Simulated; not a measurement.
Reaction (redistribution): `CO[SiH](C)[SeH]` + `BSC(O)O` → `CO[SiH2][SeH]` + `BSC(O)OC`

Calculated with an electronic-structure code (gas phase, PBE0-D4/def2-TZVP geometries, no zero-point term in ΔE). CCSD(T)/CBS is the MP2 limit (def2-TZVPP, def2-QZVPP) plus CCSD(T) − MP2 in def2-TZVPP, frozen cores. Functionals use def2-TZVPP. For Se outer-core shells are correlated without core-valence functions, which leaves a few kJ/mol of doubt a bond. Scalar relativity is left out up to krypton. One conformer a species, not always the lowest.

| level | ΔE (kJ/mol) |
| --- | --- |
| PBE0-D4 | 101.0 |
| SCS-MP2/def2-TZVPP | 95.1 |
| CCSD(T)/def2-TZVPP | 96.6 |
| SCS-MP2/def2-QZVPP | 97.4 |

What does CCSD(T)/CBS give? (Best estimate.)

The calculation gave: +100.3 kJ/mol. The listed levels differ from it by 0.7, -5.2, -3.7, -2.9 kJ/mol.

Largest T1 diagnostic among the species: 0.014.

In def2-TZVPP, CCSD(T) changes the Hartree–Fock value by +10.5 kJ/mol (the triples alone add +0.4 kJ/mol) and MP2 changes it by +16.4 kJ/mol.

CCSD(T)/CBS has its own doubt, a few kJ/mol and more with outer-core shells, so smaller differences from it don't rank the levels.

Wall times of runs on species here (10 to 13 atoms): PBE0-D4/def2-TZVPP single point (4 runs), 2.6 to 4 s each on 2 to 4 threads, plus one NVIDIA H100 GPU for 2 of the runs; PBE0-D4/def2-TZVP vibrational analysis, 2.2 min on 4 threads. They ran on AMD EPYC 7R13 or Arm Neoverse V1. The hosts and some GPUs were shared, so the times are rough. The program was a development build.
